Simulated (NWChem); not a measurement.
|  | SMILES | formula | geometry optimised at |
|---|---|---|---|
| A | [F][In]([F])[Cl] | InClF2 | PBE0/def2-SVP |
| B | [I][In]([F])[F] | InIF2 | PBE0/def2-SVP |
| C | [F][In]([F])[Br] | InBrF2 | PBE0/def2-SVP |
| D | [F][In]([F])[F] | InF3 | PBE0/def2-SVP |

Q: Rank by static isotropic polarisability, lowest first, as NWChem gives it at CAM-B3LYP/def2-SVPD; def2 core potentials past Kr.

A: D (29.4 bohr³), A (44.5 bohr³), C (52.6 bohr³), B (66.4 bohr³)
